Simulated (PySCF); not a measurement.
These are TPSSh-D3(BJ)/def2-TZVP // BP86-D3(BJ)/def2-SVP (PySCF) values and carry that method's errors. All species are isolated molecules in the gas phase. One relaxed conformer stands for a flexible species; it need not be the lowest. 

Reference species: [Zr(OCH3)(H)3] (neutral, multiplicity 1).

```
Quantity                                                         Value
------------------------------------------------------------  --------
coordination number                                                  4
HOMO–LUMO gap                                                  5.28 eV
mean distance from the central atom to its bonded neighbours   1.877 Å
LUMO                                                          -2.02 eV
```

Changed species: [Zr(OCH3)3(H)] (1 of 4 OCH3 replaced by H; the reference has 3 of 4 OCH3 replaced by H).

Give the shifts of the coordination number, HOMO–LUMO gap, mean distance from the central atom to its bonded neighbours and LUMO.

the coordination number is nearly the same; the HOMO–LUMO gap goes up by 0.96 eV, to 6.24 eV; the mean distance from the central atom to its bonded neighbours goes up by 0.044 Å, to 1.921 Å; the LUMO goes up by 1.49 eV, to -0.53 eV.
